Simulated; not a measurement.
Results of a calculation; reference values are marked as such.
The radon ion Rn28+, configuration [Kr] 4d10 4f12 (the NIST ground configuration).

Code: a radial shooting solver on a logarithmic mesh with Libxc functionals. Model: Dirac Kohn-Sham, PBE, spin-unpolarised, spherical densities, point nucleus; open shells fill j = l - 1/2 first.

Energy parts (eV):
total: -633025.75
kinetic: 752773.37
electron-nucleus: -1565870.48
Hartree: 190758.06
exchange-correlation: -10686.70

Orbitals (lengths in bohr, moments of r in powers of bohr; r(max) is where P^2 peaks):
| orbital | occ. | eigenvalue (eV) | <r^4> | <r> | r(max) | <r^2> | small-component weight |
|---|---|---|---|---|---|---|---|
| 1s1/2 | 2 | -99299.88 | 2.778e-07 | 0.01503 | 0.009112 | 0.0003148 | 1.09e-01 |
| 2s1/2 | 2 | -18741.47 | 0.00003893 | 0.06247 | 0.05361 | 0.004689 | 2.54e-02 |
| 2p1/2 | 2 | -18060.94 | 0.00002270 | 0.05100 | 0.03888 | 0.003275 | 2.55e-02 |
| 2p3/2 | 4 | -15306.96 | 0.00003884 | 0.06043 | 0.04706 | 0.004448 | 2.21e-02 |
| 3s1/2 | 2 | -5204.808 | 0.001387 | 0.1622 | 0.1508 | 0.03026 | 8.65e-03 |
| 3p1/2 | 2 | -4897.528 | 0.001190 | 0.1529 | 0.1402 | 0.02736 | 8.59e-03 |
| 3p3/2 | 4 | -4272.372 | 0.001760 | 0.1699 | 0.1565 | 0.03355 | 7.60e-03 |
| 3d3/2 | 4 | -3776.674 | 0.001133 | 0.1471 | 0.1210 | 0.02538 | 7.49e-03 |
| 3d5/2 | 6 | -3645.573 | 0.001271 | 0.1522 | 0.1254 | 0.02704 | 7.23e-03 |
| 4s1/2 | 2 | -1826.102 | 0.02761 | 0.3513 | 0.3355 | 0.1392 | 3.14e-03 |
| 4p1/2 | 2 | -1690.161 | 0.02829 | 0.3502 | 0.3319 | 0.1394 | 3.04e-03 |
| 4p3/2 | 4 | -1526.494 | 0.03971 | 0.3825 | 0.3633 | 0.1659 | 2.68e-03 |
| 4d3/2 | 4 | -1306.979 | 0.04138 | 0.3792 | 0.3513 | 0.1652 | 2.50e-03 |
| 4d5/2 | 6 | -1275.547 | 0.04538 | 0.3887 | 0.3603 | 0.1733 | 2.41e-03 |
| 4f5/2 | 6 | -990.0822 | 0.04495 | 0.3747 | 0.3079 | 0.1627 | 2.11e-03 |
| 4f7/2 | 6 | -981.9313 | 0.04679 | 0.3790 | 0.3117 | 0.1663 | 2.07e-03 |

The highest occupied level is 4f7/2 at -981.93 eV. The density falls to 0.001 e/bohr^3 at r = 1.22 bohr.

Cost: the calculation behind this took 0.15 s (wall time) on one thread (processor not recorded).
